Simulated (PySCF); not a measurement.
CH5BClP.
SMILES with atom numbers: `[CH3:1][B:2]([PH2:3])[Cl:4]` (hydrogens: H5, H6, H7 on C1; H8, H9 on P3)

Cartesian coordinates in Å at the PBE0-D3(BJ)/def2-SVP level; atoms count from 1:
```
atom  x, y, z in Å
C1    -1.015    1.028    0.306
B2     0.434    1.615    0.337
P3     1.964    0.556    0.772
Cl4    0.682    3.354    0.162
H5    -1.258    0.625    1.306
H6    -1.082    0.173   -0.386
H7    -1.780    1.770    0.040
H8     2.910    1.135   -0.117
H9     1.663   -0.600   -0.003
```

Level of theory: PySCF 2.14.0, PBE0-D3(BJ)/def2-SVP geometry optimisation, gas phase.

Masses are those of the commonest isotopes; rigid-rotor values at the optimised geometry. The values belong to one conformer with, in the numbering `[CH3:1][B:2]([PH2:3])[Cl:4]`, C1–B2–P3–H 144° and 44°.

Task: What are A, B and C (MHz)?

Result: Ia = 90.54, Ib = 174.36, Ic = 258.71 u·Å²; 505379 MHz·u·Å²/I gives A = 5582, B = 2898, C = 1953 MHz.

Task: What kind of rotor is it?

Result: An asymmetric top: κ = (2 × 2898 − 5582 − 1953)/(5582 − 1953) = -0.48.

Task: What does the inertial defect say?

Result: Not planar: Δ = Ic − Ia − Ib = -6.19 u·Å². For a rigid frame Δ = −2 Σ m c², so Σ m c² = 3.10 u·Å² lies off the ab plane: 2.95 from hydrogen and 0.15 from heavier atoms. The atom farthest from that plane is 0.96 Å away.

Task: Give the other two planar moments, Paa and Pbb, and the rms extents of the mass along the axes.

Result: Paa = Σ m a² = (Ib + Ic − Ia)/2 = 171.27 and Pbb = Σ m b² = (Ia + Ic − Ib)/2 = 87.44 u·Å². With the mass M = 93.99 u, the rms extents √(P/M) along a, b and c are 1.35, 0.96, 0.18 Å.

Task: Where do the levels up to J = 5 lie, in K?

Result: Above 0(0,0), as E/k:
J = 1: 1(0,1) 0.233, 1(1,1) 0.362, 1(1,0) 0.407
J = 2: 2(0,2) 0.689, 2(1,2) 0.782, 2(1,1) 0.918, 2(2,1) 1.304, 2(2,0) 1.314
J = 3: 3(0,3) 1.350, 3(1,3) 1.407, 3(1,2) 1.678, 3(2,2) 2.003, 3(2,1) 2.050, 3(3,1) 2.766, 3(3,0) 2.767
J = 4: 4(0,4) 2.201, 4(1,4) 2.231, 4(1,3) 2.675, 4(2,3) 2.927, 4(2,2) 3.054, 4(3,2) 3.714, 4(3,1) 3.724, 4(4,1) 4.760, 4(4,0) 4.760
J = 5: 5(0,5) 3.236, 5(1,5) 3.250, 5(1,4) 3.894, 5(2,4) 4.069, 5(2,3) 4.324, 5(3,3) 4.900, 5(3,2) 4.937, 5(4,2) 5.946, 5(4,1) 5.948, 5(5,1) 7.289, 5(5,0) 7.289
Those of J = 1 are B + C, A + C and A + B.

Task: Predict some low-J microwave lines.

Result: The dipole components are |μa| = 0.43 D, |μb| = 1.14 D, |μc| = 0.74 D. Intensities carry the squares of the components, which stand as 0.14 : 1.00 : 0.41 (a : b : c). Some lines, for components of 0.1 D or more:

```
type  branch         J(Ka,Kc)    MHz  lower level (cm⁻¹)
   a       Q  1(1,0) ← 1(1,1)    945               0.251
   c       Q  2(1,2) ← 2(0,2)   1947               0.479
   c       Q  1(1,1) ← 1(0,1)   2683               0.162
   a       Q  2(1,1) ← 2(1,2)   2835               0.544
   b       Q  1(1,0) ← 1(0,1)   3628               0.162
   b       Q  2(1,1) ← 2(0,2)   4782               0.479
   a       R  1(0,1) ← 0(0,0)   4852               0.000
   b       R  2(0,2) ← 1(1,1)   6812               0.251
   b       R  1(1,1) ← 0(0,0)   7535               0.000
   c       Q  2(2,1) ← 2(1,1)   8050               0.638
   b       Q  2(2,0) ← 2(1,1)   8259               0.638
   c       R  1(1,0) ← 0(0,0)   8480               0.000
   a       R  2(1,2) ← 1(1,1)   8759               0.251
   a       R  2(0,2) ← 1(0,1)   9495               0.162
   a       R  2(1,1) ← 1(1,0)  10649               0.283
   b       Q  2(2,1) ← 2(1,2)  10885               0.544
   b       R  2(1,2) ← 1(0,1)  11442               0.162
   c       R  2(1,1) ← 1(0,1)  14277               0.162
   b       R  2(2,1) ← 1(1,0)  18699               0.283
   c       R  2(2,0) ← 1(1,0)  18908               0.283
   c       R  2(2,1) ← 1(1,1)  19644               0.251
   b       R  2(2,0) ← 1(1,1)  19853               0.251
```

No frequency check. No vibrational averaging or centrifugal distortion is included, and the geometry carries the error of its method. A rigid rotor knows nothing of internal rotation, which can split or shift real lines. Quadrupole hyperfine structure (11B, 35Cl) is left out.

Time: 9.5 s of wall time. Hardware: an x86-64 server with one thread, on a shared host. These figures are those of the optimisation.
